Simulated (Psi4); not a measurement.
The Psi4 input:
```
memory 2 GB

molecule mol {
1 1
  C    -0.000000   -0.000000   -0.171477
  H     0.000000    0.000000    1.028862
}

set basis def2-sv(p)
set reference rks

energy('pbe0')
print_variables()
```

### Question
What does this run give for the nuclear repulsion energy, number of basis functions, total energy?

### Answer

```yaml
nuclear_repulsion_energy: 2.6451 Eh
number_of_basis_functions: 16
total_energy: -37.983339 Ha
```
